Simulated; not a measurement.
A set of 12 reactions (substitution), with CCSD(T)/CBS values in kJ/mol:

```json
{"reaction": "`C[O][Ga]([F])[SH]` + `C=N` → `C=NC` + `[OH][Ga]([F])[SH]`", "ΔE": "-46.8"}
{"reaction": "`C#CSB[SiH2]C` + `N[SiH3]` → `C#CN[SiH3]` + `C[SiH2]BS`", "ΔE": "-21.6"}
{"reaction": "`FC1(Cl)O[SiH2]1` + H₂Se → `FC1([SeH])O[SiH2]1` + HCl", "ΔE": "-13.1"}
{"reaction": "`CC(C)[O][Zn][Cl]` + `N=C=CO` → `COC=C=N` + `CC[O][Zn][Cl]`", "ΔE": "65.0"}
{"reaction": "`FCSC[SiH3]` + H₂S → `[SiH3]CSCS` + H–F", "ΔE": "-31.8"}
{"reaction": "`CC[Se][SiH3]` + `CC(=N)O` → `C/N=C(\\C)O` + `C[Se][SiH3]`", "ΔE": "36.6"}
{"reaction": "`O[SiH2]C[Si](O)(O)O` + NH₃ → `NC[SiH2]O` + `O[SiH](O)O`", "ΔE": "123.5"}
{"reaction": "`CCO[Si](C)(F)F` + HBr → `CCBr` + `C[Si](O)(F)F`", "ΔE": "-36.0"}
{"reaction": "`CC[SiH2]SC` + `[O]=[W](=[O])([OH])[F]` → `C[O][W](=[O])(=[O])[F]` + `CC[SiH2]S`", "ΔE": "31.4"}
{"reaction": "`FC(F)OC(F)(F)F` + HI → `FC(F)I` + `OC(F)(F)F`", "ΔE": "4.7"}
{"reaction": "`CC(C)CCS` + H₂S → `SCCS` + `CCC`", "ΔE": "13.6"}
{"reaction": "`[SiH3]C1(S)CO1` + H–F → `FC1(S)CO1` + SiH₄", "ΔE": "55.7"}
```

Calculated with an electronic-structure code (gas phase, PBE0-D4/def2-TZVP geometries, no zero-point term in ΔE). CBS: MP2 limit from def2 TZ/QZ plus the TZ coupled-cluster correction, frozen cores. This one scheme is used for every species. Functionals use def2-TZVPP. Elements past krypton have def2 core potentials. For Br, Ga, I, Se, W outer-core shells are correlated without core-valence functions, which leaves a few kJ/mol of doubt a bond. Scalar relativity is left out up to krypton. Each species was taken in one conformer, which may not be the lowest.

Question: Give the mean, mean absolute and largest difference (level minus CCSD(T)/CBS, kJ/mol) for: PBE-D4, PBE0-D4, ωB97X-V, r2SCAN, MP2/def2-TZVPP, SCS-MP2/def2-TZVPP, CCSD/def2-TZVPP, CCSD(T)/def2-TZVPP, HF/def2-QZVPP, MP2/def2-QZVPP, SCS-MP2/def2-QZVPP, HF/CBS(def2), MP2/CBS(def2), CCSD/CBS(def2). (Estimate.)

Answer: the program gave:
```tsv
level	mean	mean absolute	largest
PBE-D4	-1.4	6.3	-15.5
PBE0-D4	-0.4	4.0	-13.9
ωB97X-V	-1.1	8.5	-23.7
r2SCAN	-0.5	6.1	-23.0
MP2/def2-TZVPP	1.6	4.7	25.0
SCS-MP2/def2-TZVPP	-1.3	3.2	-6.5
CCSD/def2-TZVPP	-1.4	6.8	-18.7
CCSD(T)/def2-TZVPP	0.1	4.0	9.8
HF/def2-QZVPP	-9.4	22.8	-81.2
MP2/def2-QZVPP	1.5	6.3	27.0
SCS-MP2/def2-QZVPP	-1.4	2.3	-5.5
HF/CBS(def2)	-9.4	22.8	-81.0
MP2/CBS(def2)	1.5	7.9	27.8
CCSD/CBS(def2)	-1.5	3.1	-16.0
```

The largest T1 diagnostic in the set is 0.023, for `[O]=[W](=[O])([OH])[F]` (customary mark 0.02).

CCSD(T)/CBS is a level of theory with its own doubt, and the functionals carry their triple-zeta basis error, so these figures describe this set and don't rank the functionals.

Wall-clock times of runs on species here (2 to 18 atoms): PBE-D4/def2-TZVPP single point (46 runs), 0.2 to 8.5 s each on 2 to 4 threads, plus one NVIDIA H100 GPU for 5 of the runs; wB97X-V/def2-TZVPP single point (46 runs), 0.4 to 18 s each on 2 to 4 threads, plus one NVIDIA H100 GPU for 5 of the runs; PBE0-D4/def2-TZVP relaxation (46 runs), 0.6 s to 1.9 min each on 2 to 4 threads, plus one NVIDIA H100 GPU for 8 of the runs; PBE0-D4/def2-TZVP vibrational analysis (37 runs), 1.2 s to 5.4 min each on 2 to 4 threads, plus one NVIDIA H100 GPU for 2 of the runs. They ran on various AMD EPYC, Arm Neoverse and Intel Xeon processors (where recorded). Some hosts and some GPUs were shared, so the times are rough. The program was a development build.
